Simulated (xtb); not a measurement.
All values below come from xtb with GFN2-xTB.

```
xtb start.xyz --ohess tight --gfn 2 --chrg 0 --uhf 0 --iterations 400

# start.xyz
4

Ga     0.114673    -0.008651     0.390769
H      1.486991    -0.122996    -0.156351
H     -0.912920    -1.238851    -0.117044
H     -0.688744     1.370497    -0.117373
```

Output:

```
[...]
   gradient norm :     0.0047690 Eh/α   predicted    -0.2059400E-03 ( -27.26%)
.............................. CYCLE    6 ..............................
 * total energy  :    -2.6813593 Eh     change       -0.1151179E-03 Eh
   gradient norm :     0.0006058 Eh/α   predicted    -0.1238662E-03 (   7.60%)
.............................. CYCLE    7 ..............................
 * total energy  :    -2.6813602 Eh     change       -0.8270050E-06 Eh
   gradient norm :     0.0004051 Eh/α   predicted    -0.1669531E-05 ( 101.88%)
   *** GEOMETRY OPTIMIZATION CONVERGED AFTER 7 ITERATIONS ***
  Final Singlepoint                |
           -------------------------------------------------

          ...................................................
          :                      SETUP                      :
          :.................................................:
          :  # basis functions                  13          :
          :  # atomic orbitals                  12          :
          :  # shells                            6          :
          :  # electrons                         6          :
          :  max. iterations                   400          :
          :  Hamiltonian                  GFN2-xTB          :
          :  restarted?                      false          :
          :  GBSA solvation                  false          :
          :  PC potential                    false          :
          :  electronic temp.          300.0000000     K    :
          :  accuracy                    1.0000000          :
          :  -> integral cutoff          0.2500000E+02      :
          :  -> integral neglect         0.1000000E-07      :
          :  -> SCF convergence          0.1000000E-05 Eh   :
          :  -> wf. convergence          0.1000000E-03 e    :
          :  Broyden damping             0.4000000          :
          :  net charge                          0          :
          :  unpaired electrons                  0          :
          ...................................................

 iter      E             dE          RMSdq      gap      omega  full diag
   1     -2.6926571 -0.269266E+01  0.250E-05    5.68       0.0  T
   2     -2.6926571 -0.710543E-14  0.166E-05    5.68    3013.0  T
   3     -2.6926571  0.133227E-14  0.122E-06    5.68   40999.4  T

   *** convergence criteria satisfied after 3 iterations ***

         #    Occupation            Energy/Eh            Energy/eV
      -------------------------------------------------------------
         1        2.0000           -0.5793746             -15.7656
         2        2.0000           -0.4338868             -11.8067
         3        2.0000           -0.4337347             -11.8025 (HOMO)
         4                         -0.2250056              -6.1227 (LUMO)
         5                         -0.2113395              -5.7508
         6                         -0.1221511              -3.3239
         7                         -0.1217698              -3.3135
         8                         -0.0679602              -1.8493
       ...                                ...                  ...
        12                          1.0781055              29.3367
      -------------------------------------------------------------
                  HL-Gap            0.2087292 Eh            5.6798 eV
             Fermi-level           -0.3293702 Eh           -8.9626 eV


         :::::::::::::::::::::::::::::::::::::::::::::::::::::
         ::                     SUMMARY                     ::
         :::::::::::::::::::::::::::::::::::::::::::::::::::::
         :: total energy              -2.681360172666 Eh    ::
         :: gradient norm              0.000411830421 Eh/a0 ::
         :: HOMO-LUMO gap              5.679810112074 eV    ::
         ::.................................................::
         :: SCC energy                -2.692657038046 Eh    ::
         :: -> isotropic ES            0.014036130513 Eh    ::
         :: -> anisotropic ES          0.002755267264 Eh    ::
         :: -> anisotropic XC         -0.000269833837 Eh    ::
         :: -> dispersion             -0.000996208321 Eh    ::
         :: repulsion energy           0.011296865380 Eh    ::
         :: add. restraining           0.000000000000 Eh    ::
         :: total charge              -0.000000000000 e     ::
         :::::::::::::::::::::::::::::::::::::::::::::::::::::

           -------------------------------------------------
          |                Numerical Hessian                |
           -------------------------------------------------
step length          :   0.00500
SCC accuracy         :   0.30000
Hessian scale factor :   1.00000
frozen atoms in %    :   0.00000    0
RMS gradient         :   0.00041
estimated CPU  time      0.00 min
estimated wall time      0.00 min

writing file <hessian>.

 projected vibrational frequencies (cm⁻¹)
eigval :       -0.00    -0.00    -0.00     0.00     0.00     0.00
eigval :      490.59   678.84   680.96  1582.13  1671.86  1675.67
           -------------------------------------------------
          |                Property Printout                |
           -------------------------------------------------

    * Orbital Energies and Occupations

         #    Occupation            Energy/Eh            Energy/eV
      -------------------------------------------------------------
         1        2.0000           -0.5793746             -15.7656
         2        2.0000           -0.4338868             -11.8067
         3        2.0000           -0.4337347             -11.8025 (HOMO)
         4                         -0.2250056              -6.1227 (LUMO)
         5                         -0.2113395              -5.7508
         6                         -0.1221511              -3.3239
         7                         -0.1217698              -3.3135
         8                         -0.0679602              -1.8493
         9                         -0.0679471              -1.8489
        10                          0.4229333              11.5086
        11                          1.0773609              29.3165
        12                          1.0781055              29.3367
      -------------------------------------------------------------
                  HL-Gap            0.2087292 Eh            5.6798 eV
             Fermi-level           -0.3293702 Eh           -8.9626 eV

     #   Z          covCN         q      C6AA      α(0)
     1  31 Ga       2.703     0.233   212.829    32.716
     2   1 H        0.901    -0.078     4.854     3.447
     3   1 H        0.901    -0.077     4.837     3.441
     4   1 H        0.901    -0.078     4.848     3.445

 Mol. C6AA /au·bohr⁶  :        440.707877
 Mol. C8AA /au·bohr⁸  :      31245.635182
 Mol. α(0) /au        :         43.049308

Wiberg/Mayer (AO) data.
largest (>0.10) Wiberg bond orders for each atom

 ---------------------------------------------------------------------------
     #   Z sym  total        # sym  WBO       # sym  WBO       # sym  WBO
 ---------------------------------------------------------------------------
     1  31 Ga   2.411 --     4 H    0.804     2 H    0.804     3 H    0.804
     2   1 H    0.994 --     1 Ga   0.804
     3   1 H    0.994 --     1 Ga   0.804
     4   1 H    0.994 --     1 Ga   0.804
 ---------------------------------------------------------------------------

Topologies differ in total number of bonds
Writing topology from bond orders to xtbtopo.mol

molecular dipole:
                 x           y           z       tot (Debye)
 q only:       -0.002      -0.001      -0.001
   full:       -0.004      -0.003      -0.003       0.014
Molecule has the following symmetry elements: (C3) 3*(C2) (S3) 4*(sigma)
It seems to be the D3h point group
molecular quadrupole (traceless):
                xx          xy          yy          xz          yz          zz
 q only:       -0.512       0.001      -0.509       0.028      -0.002       1.020
  q+dip:       -0.196       0.004      -0.191       0.011      -0.001       0.387
   full:       -2.298      -0.001      -2.297       0.125      -0.009       4.594

           -------------------------------------------------
          |                Geometry Summary                 |
           -------------------------------------------------

      molecular mass/u    :       72.7468883
   center of mass at/Å    :       -0.0007795      -0.0007064      -0.0010624
  moments of inertia/u·Å² :        0.3709796E+01   0.3717217E+01   0.7427000E+01
rotational constants/cm⁻¹ :        0.4544085E+01   0.4535015E+01   0.2269777E+01

 * 3 selected distances

     #   Z          #   Z                                           value/Å
     1  31 Ga       2   1 H                                       1.5679752 (max)
     1  31 Ga       3   1 H                                       1.5665441 (min)
     1  31 Ga       4   1 H                                       1.5671276

 * 1 distinct bonds (by element types)

   Z      Z             #   av. dist./Å        max./Å        min./Å
   1 H   31 Ga          3     1.5672156     1.5679752     1.5665441

           -------------------------------------------------
          |               Frequency Printout                |
           -------------------------------------------------
 projected vibrational frequencies (cm⁻¹)
eigval :       -0.00    -0.00    -0.00     0.00     0.00     0.00
eigval :      490.59   678.84   680.96  1582.13  1671.86  1675.67
 reduced masses (amu)
   1:  2.44   2: 26.42   3: 61.12   4: 63.30   5: 47.65   6:  2.69   7:  3.86   8:  2.62
   9:  2.61  10:  1.01  11:  2.25  12:  2.26
 IR intensities (km·mol⁻¹)
   1:  0.00   2:  0.00   3:  0.00   4:  0.00   5:  0.00   6:  0.00   7:352.95   8:423.86
   9:424.01  10:  0.57  11:701.48  12:702.11
 Raman intensities (Ä⁴*amu⁻¹)
   1:  0.00   2:  0.00   3:  0.00   4:  0.00   5:  0.00   6:  0.00   7:  0.00   8:  0.00
   9:  0.00  10:  0.00  11:  0.00  12:  0.00
 output can be read by thermo (or use thermo option).
 writing <g98.out> molden fake output.
 recommended (thermochemical) frequency scaling factor: 1.0
           -------------------------------------------------
          |             Thermodynamic Functions             |
           -------------------------------------------------

d3h symmetry found (for desy threshold:  0.10E+00) used in thermo

          ...................................................
          :                      SETUP                      :
          :.................................................:
          :  # frequencies                           6      :
          :  # imaginary freq.                       0      :
          :  linear?                             false      :
          :  only rotor calc.                    false      :
          :  symmetry                              d3h      :
          :  rotational number                       6      :
          :  scaling factor                  1.0000000      :
          :  rotor cutoff                   50.0000000 cm⁻¹ :
          :  imag. cutoff                  -20.0000000 cm⁻¹ :
          :.................................................:

    mode    ω/cm⁻¹     T·S(HO)/kcal·mol⁻¹    T·S(FR)/kcal·mol⁻¹   T·S(vib)
   ------------------------------------------------------------------------
   ------------------------------------------------------------------------

   temp. (K)  partition function   enthalpy   heat capacity  entropy
                                   cal/mol     cal/K/mol   cal/K/mol   J/K/mol
 298.15  VIB   1.19                  302.083      3.144      1.363
         ROT   129.                  888.752      2.981     12.636
         INT   154.                 1190.835      6.125     14.000
         TR   0.600E+27             1481.254      4.968     38.752
         TOT                        2672.0889    11.0930    52.7516   220.7126

       T/K    H(0)-H(T)+PV         H(T)/Eh          T*S/Eh         G(T)/Eh
   ------------------------------------------------------------------------
    298.15    0.425824E-02    0.197043E-01    0.250640E-01   -0.535964E-02
   ------------------------------------------------------------------------

         :::::::::::::::::::::::::::::::::::::::::::::::::::::
         ::                  THERMODYNAMIC                  ::
         :::::::::::::::::::::::::::::::::::::::::::::::::::::
         :: total free energy          -2.686719814835 Eh   ::
         ::.................................................::
         :: total energy               -2.681360172666 Eh   ::
         :: zero point energy           0.015446093637 Eh   ::
         :: G(RRHO) w/o ZPVE           -0.020805735807 Eh   ::
         :: G(RRHO) contrib.           -0.005359642169 Eh   ::
         :::::::::::::::::::::::::::::::::::::::::::::::::::::

optimized geometry written to: xtbopt.xyz

           -------------------------------------------------
          | TOTAL ENERGY               -2.681360172666 Eh   |
          | TOTAL ENTHALPY             -2.661655834381 Eh   |
          | TOTAL FREE ENERGY          -2.686719814835 Eh   |
          | GRADIENT NORM               0.000411835417 Eh/α |
          | HOMO-LUMO GAP               5.679810063939 eV   |
           -------------------------------------------------

------------------------------------------------------------------------
```

Cost: roughly 0.03 core-seconds.
